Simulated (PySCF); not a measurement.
Al2(mu-Me)2(Me)4 (C6H18Al2), SMILES [CH3][Al]([CH3])[CH3].[CH3][Al]([CH3])[CH3] (of the two monomers; the molecule is their bridged dimer), neutral, multiplicity 1.

Geometry optimised at PBE-D3(BJ)/def2-SVP. The isomer is the one that the SMILES or the coordinates give; other isomers of the formula were not compared.

Calculation: TDA-LC-ωPBE/def2-SVP (PySCF).

Vertical excitations.  State labels are in the subgroup C2v.

Computed lowest excited states:
| state | symmetry | energy (eV) | λ (nm) | f | main pairs |
|---|---|---|---|---|---|
| S1 | B1 | 8.35 | 149 | 0.010 | HOMO→LUMO 57 %, HOMO−1→LUMO+2 29 % |
| S2 | A1 | 8.40 | 148 | 0.259 | HOMO−1→LUMO 55 %, HOMO→LUMO+2 31 % |
| S3 | A2 | 8.63 | 144 | 0.000 | HOMO→LUMO+1 69 %, HOMO−1→LUMO+8 22 % |
| S4 | B2 | 8.64 | 144 | 0.000 | HOMO−1→LUMO+1 66 %, HOMO→LUMO+8 22 % |
| S5 | B1 | 8.89 | 140 | 0.249 | HOMO→LUMO+3 68 % |
| S6 | A1 | 8.89 | 139 | 0.024 | HOMO−1→LUMO+3 47 %, HOMO−2→LUMO 19 %, HOMO−2→LUMO+3 12 % |
| T1 | B1 | 7.79 | 159 | 0 | HOMO→LUMO 51 %, HOMO−1→LUMO+2 20 % |
| T2 | A1 | 7.79 | 159 | 0 | HOMO−1→LUMO 49 %, HOMO→LUMO+2 21 %, HOMO→LUMO+5 8 % |
Triplets are in the Tamm–Dancoff approximation.
